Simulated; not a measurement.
Program: an electronic-structure code. Geometries: PBE0-D4/def2-TZVP. ΔE: electronic, gas phase. CCSD(T)/CBS is the MP2 limit (def2-TZVPP, def2-QZVPP) plus CCSD(T) − MP2 in def2-TZVPP, frozen cores. DFT in def2-TZVPP. One conformer a species, not always the lowest.

Consider the cleavage of the Al–Si bond: `F[Si](F)(F)[AlH2]` + `CCCS` → `CCC[S][AlH2]` + `F[SiH](F)F`.

```
         level  ΔE (eV)
        PBE-D4    -1.17
       ωB97M-V    -1.32
MP2/def2-QZVPP    -1.45
CCSD/CBS(def2)    -1.32
```

(1) What does CCSD(T)/CBS give? (Estimate.)

Largest T1 diagnostic among the species: 0.012.

Answers

(1) Computed: -1.34 eV. The listed levels differ from it by 0.17, 0.02, -0.11, 0.02 eV.

From PBE to PBE0 (25 % exact exchange), in def2-TZVPP and without D4, ΔE moves by −0.06 eV.

CCSD(T)/CBS has its own doubt, a few kJ/mol and more with outer-core shells, so smaller differences from it don't rank the levels.

Wall-clock times of runs on species here: CCSD(T)/def2-TZVPP single point (4 runs), 25 s to 15 min each. They ran on 2 to 4 threads of Arm Neoverse V1 or Intel Xeon Platinum 8488C (where recorded). Some shared hosts; development build.
